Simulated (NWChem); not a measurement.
```tsv
	SMILES	formula	geometry optimised at
A	Cl[Te]Cl	TeCl2	PBE0/def2-SVP
B	[Zn]([Cl])[NH2]	ZnNH2Cl	PBE0/def2-SVP
C	[Cl][Zn][Cl]	ZnCl2	PBE0/def2-SVP
D	[NH2][Be][Cl]	BeNH2Cl	PBE0/def2-SVP
```

**Question.** Rank by vertical ionisation energy (ΔSCF), lowest first, as NWChem gives it at PBE/def2-SVP; def2 core potentials past Kr. Flexible species stand in one conformer each, which need not be the lowest.

**Answer.** A (8.51 eV), B (9.14 eV), D (9.75 eV), C (10.65 eV)
